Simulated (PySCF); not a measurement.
CH₄AlClOSe, SMILES [Al]([SeH])([O]C)[Cl]. Atoms are numbered in the order given.

```xyz
9

Al     0.0378     0.4242     0.0000
Cl     1.9755     1.2244     0.0000
O     -1.3009     1.4407     0.0000
C     -1.5926     2.8104     0.0000
H     -2.1868     3.0737    -0.8919
H     -0.6787     3.4322     0.0000
H     -2.1868     3.0737     0.8919
Se    -0.3002    -1.8299     0.0000
H      1.1458    -2.0784     0.0000
```
Charge 0, spin multiplicity 1.

Geometry optimised at ωB97X-D3(BJ)/def2-SVP. The structure was generated by enumeration; whether it is a known compound was not checked. One conformer was computed; it need not be the lowest.

Two levels are set side by side: PBE/pcSseg-1 (PySCF) and HF/pcSseg-1 (PySCF). GIAO shifts against H2O (¹⁷O), HCl (³⁵Cl), Me2Se (⁷⁷Se), TMS (¹H), TMS (¹³C) at the same level; non-relativistic, no solvent, atoms listed together averaged. Without spin–orbit terms, shifts of atoms bonded to Cl or Br come out too high at both levels. Differences are taken from unrounded values.

```
quantity                       HF     PBE  PBE minus HF
-------------------------  ------  ------  ------------
δ(³⁵Cl) of Cl2 (ppm)        -43.6    30.4          73.9
δ(¹⁷O) of O3 (ppm)            5.9    65.5          59.6
δ(¹³C) of C4 (ppm)           51.6    59.5           7.9
δ(¹H) of H5, H6, H7 (ppm)    3.99    4.42          0.43
δ(⁷⁷Se) of Se8 (ppm)       -439.6  -573.1        -133.5
δ(¹H) of H9 (ppm)            0.60    0.27         -0.33
```

Rough cost on one machine, each run with all the roots and properties that it gave: HF against PBE within a factor of 2.
